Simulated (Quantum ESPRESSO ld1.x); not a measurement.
The numbers below are computed, except where a source is named.
The mendelevium ion Md55+, configuration [Kr] 4d10. Code: ld1.x of Quantum ESPRESSO 7.5. Model: Dirac Kohn-Sham, relativistic LDA (MacDonald-Vosko exchange, VWN5 correlation), spin-unpolarised, spherical densities, point nucleus.

Normalised radial functions P(r) = r R(r) (large component), r in bohr:

| r | 4d3/2 | 4d5/2 |
|---|---|---|
| 0.001637 | 0.0009 | 0.0002 |
| 0.002081 | 0.0015 | 0.0005 |
| 0.002645 | 0.0025 | 0.0009 |
| 0.003336 | 0.0043 | 0.0018 |
| 0.00424 | 0.0073 | 0.0035 |
| 0.00539 | 0.0127 | 0.0067 |
| 0.006853 | 0.0220 | 0.0129 |
| 0.008711 | 0.0382 | 0.0243 |
| 0.01107 | 0.0659 | 0.0453 |
| 0.01397 | 0.1107 | 0.0809 |
| 0.01775 | 0.1859 | 0.1438 |
| 0.02257 | 0.3042 | 0.2470 |
| 0.02869 | 0.4798 | 0.4067 |
| 0.03648 | 0.7190 | 0.6335 |
| 0.046 | 0.9951 | 0.9082 |
| 0.05848 | 1.2665 | 1.1988 |
| 0.07434 | 1.3999 | 1.3804 |
| 0.0945 | 1.2229 | 1.2782 |
| 0.1201 | 0.5982 | 0.7333 |
| 0.1515 | -0.3908 | -0.2115 |
| 0.1926 | -1.4855 | -1.3301 |
| 0.2448 | -2.1347 | -2.0697 |
| 0.3113 | -2.0065 | -2.0406 |
| 0.3957 | -1.2961 | -1.3730 |
| 0.499 | -0.5741 | -0.6325 |
| 0.6344 | -0.1523 | -0.1753 |
| 0.8064 | -0.0220 | -0.0266 |

4d3/2: eigenvalue -3561.4 eV, 1 radial node at r = 0.139 bohr, <r> = 0.273 bohr, 90 % of the charge inside 0.399 bohr. 4d5/2: eigenvalue -3471.4 eV, 1 radial node at r = 0.145 bohr, <r> = 0.281 bohr, 90 % of the charge inside 0.410 bohr.

Run time: the run behind this took 0.81 s of wall time on one thread of Intel Xeon at 2.6 GHz. The host was shared with other jobs.
